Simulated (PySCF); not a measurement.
The PySCF input:
```python
from pyscf import gto, scf, dft

mol = gto.M(
    atom='''
C    -0.010119    0.884815   -0.037771
C     0.763151   -0.350676    0.056893
C    -0.755227   -0.368292    0.051022
H    -0.016347    1.664921   -0.767964
H     1.314627   -0.706453   -0.807718
H     1.252008   -0.593943    0.991133
H    -1.245517   -0.622918    0.981477
H    -1.291599   -0.736689   -0.817794
''',
    basis='6-311g**',
    charge=0,
    spin=1,
    verbose=4,
)

mf = dft.UKS(mol)
mf.xc = 'pbe0'
mf.kernel()
```

Problem. What does this run give for the dipole moment, HOMO energy, number of basis functions, total energy, Mulliken (on the basis functions themselves) charges in atom order, <S^2>?

Solution. 
- dipole moment: 0.61 D
- HOMO energy: -6.28 eV
- number of basis functions: 84
- total energy: -117.0979 Eh
- Mulliken (on the basis functions themselves) charges in atom order: C1 -0.16, C2 -0.27, C3 -0.27, H4 0.13, H5 0.14, H6 0.15, H7 0.15, H8 0.14
- <S^2>: 0.754

These values belong to the state on which the SCF converged, which isn't shown to be the lowest.
